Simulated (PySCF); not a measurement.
C$_{5}$H$_{15}$N$_{2}$Si, charge -1, singlet, at a GFN2-xTB geometry (a state made from the parent by changing its charge). Base run: DF-HF/6-31G in PySCF.

Here is a job for PySCF.
```python
from pyscf import gto, scf

mol = gto.Mole()
mol.atom = '''
    C     2.29618440   -1.76606014   -0.47763372
    N     0.91914744   -1.41160923   -0.34858901
    Si    0.36712297    0.10767999   -0.00712792
    C     0.96323174    1.60038230   -1.08888956
    C     0.64355278    0.83646948    1.78734513
    N    -1.38004612    0.07099562   -0.26720564
    C    -2.13866191    1.23304123    0.05475740
    C    -2.04811734   -1.12876322    0.11965152
    H     2.36682378   -2.78863450   -0.87933118
    H     2.87310816   -1.11234416   -1.15891742
    H     2.84506939   -1.76258222    0.48383413
    H     2.02839579    1.47636324   -1.27434198
    H     0.83170217    2.58144812   -0.63537066
    H     0.46877905    1.60895134   -2.05679259
    H     1.70425429    0.94893872    2.00778353
    H     0.23421134    0.15389324    2.53105988
    H     0.17454430    1.80750688    1.94527015
    H    -2.34818346    1.33069090    1.13959641
    H    -1.60315891    2.12202650   -0.26908459
    H    -3.11537615    1.21085083   -0.45706184
    H    -2.29316955   -1.14988648    1.19928929
    H    -2.99394630   -1.24538605   -0.43303819
    H    -1.38362305   -1.95547870   -0.10392647
'''
mol.basis = '6-31g'
mol.charge = -1
mol.verbose = 4
mol.build()

mf = scf.RHF(mol)
mf = mf.density_fit(auxbasis='def2-universal-jkfit')
mf.kernel()
```

Each row names what was changed in the base input (with any setting that the change needs).

| change | basis functions | E (Eh) | HOMO (eV) | HOMO-LUMO gap (eV) |
|---|---|---|---|---|
| base | 106 | -595.68118 | -2.52 | 12.03 |
| basis = STO-3G | 59 | -588.70202 | 1.84 | 17.25 |
| basis = LANL2DZ | 101 | -310.59568 | -2.52 | 12.82 |
| basis = 3-21G | 106 | [?] | [?] | [?] |
| basis = pcseg-0 | 106 | -594.63267 | -2.60 | 11.26 |
| basis = def2-SV(P) | 146 | -595.53516 | -2.73 | 10.88 |
| basis = 6-31G* | 146 | [?] | [?] | [?] |
| basis = 6-31G** | 191 | -595.89555 | -2.60 | 12.21 |
| basis = def2-SVP | 191 | -595.57801 | -2.72 | 10.85 |
| basis = pc-1 | 191 | -595.81474 | -2.84 | 10.62 |
| basis = pcseg-1 | 191 | -595.79666 | -2.86 | 10.48 |
| basis = cc-pVDZ | 191 | -595.90164 | -2.64 | 10.93 |
| basis = 6-311G** | [?] | [?] | [?] | [?] |

Q: Complete the blanks.

A: 
- basis = 3-21G, E (Eh): -592.66236
- basis = 3-21G, HOMO (eV): -2.26
- basis = 3-21G, HOMO-LUMO gap (eV): 12.78
- basis = 6-31G*, E (Eh): -595.87008
- basis = 6-31G*, HOMO (eV): -2.59
- basis = 6-31G*, HOMO-LUMO gap (eV): 12.22
- basis = 6-311G**, basis functions: 242
- basis = 6-311G**, E (Eh): -595.98192
- basis = 6-311G**, HOMO (eV): -2.82
- basis = 6-311G**, HOMO-LUMO gap (eV): 10.33

Totals compare only among sets that treat the same electrons; sets with core potentials leave the core out.
